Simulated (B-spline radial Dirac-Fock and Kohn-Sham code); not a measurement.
Elastic scattering of 48.1 keV electrons by neutral curium

Model: relativistic (Dirac) partial waves in the static field of the Dirac-Fock atom with Furness-McCarthy exchange, without polarisation or absorption potentials. Program: a radial finite-basis atomic code.

```
θ (°)  dσ/dΩ (a₀²/sr)  Sherman function
    0            1030             0.000
  0.5             673             0.000
    1             307             0.000
    2            85.4             0.000
    4            13.6             0.000
    8            1.67             0.001
   12           0.467            -0.001
   16           0.191            -0.003
   24          0.0531            -0.006
   32          0.0200             0.010
   45         0.00622             0.082
   60         0.00251             0.130
   75         0.00141             0.003
   90        0.000996            -0.240
  105        0.000829            -0.435
  120        0.000766            -0.498
  135        0.000751            -0.444
  150        0.000753            -0.320
  165        0.000760            -0.166
  180        0.000763             0.000
```

The total elastic cross section is 1.72 a₀², the first transport cross section 0.0216 a₀² and the second, weighted with (3/2) sin²θ, 0.0415 a₀². The mean deflection is ⟨1 − cos θ⟩ = 0.0125, and 0.29 % of the collisions scatter beyond 90°.

On this grid of angles the cross section has a minimum near 135°.

Values without a named source are computed, but for edge energies of neutral atoms, which are taken from tables.
